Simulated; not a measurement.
Species: Te. Configuration: [Kr] 4d10 5s1 5p5 (not the ground configuration). Calculated with a radial shooting solver on a logarithmic mesh with Libxc functionals: scalar-relativistic Kohn-Sham, r2SCAN, spin-polarised, spherical densities, finite nucleus; open shells are filled with parallel spins first (spin-orbit coupling, left out, can overturn this in heavy ions); meta-GGA in the generalised Kohn-Sham scheme; Fermi nuclear charge, rms radius 4.7423 fm.

Unscreened Slater integrals over Kohn-Sham orbitals (hartree). They are taken over the spin-up orbitals.

F0(5p,5p): 0.35445
F2(5p,5p): 0.18868
F0(5p,5s): 0.38783
G1(5p,5s): 0.25268
F0(5p,4d): 0.44909
F2(5p,4d): 0.11667
G1(5p,4d): 0.037024
G3(5p,4d): 0.033441
F0(5p,4p): 0.45596
F2(5p,4p): 0.097116
G0(5p,4p): 0.018019
G2(5p,4p): 0.022994
F0(5s,5s): 0.43514
F0(5s,4d): 0.53552
G2(5s,4d): 0.065782
F0(5s,4p): 0.54669
G1(5s,4p): 0.035372
F0(4d,4d): 0.92975
F2(4d,4d): 0.46935
F4(4d,4d): 0.31059
F0(4d,4p): 1.0022
F2(4d,4p): 0.50792
G1(4d,4p): 0.64572
G3(4d,4p): 0.39936
F0(4p,4p): 1.0941
F2(4p,4p): 0.57541

Derived for the open shells (J is the average intra-shell exchange parameter used in DFT+U). 5p: J = F2/5 = 0.03774 hartree.

Run time: the calculation behind this took 0.24 s of wall time on one thread (processor not recorded).
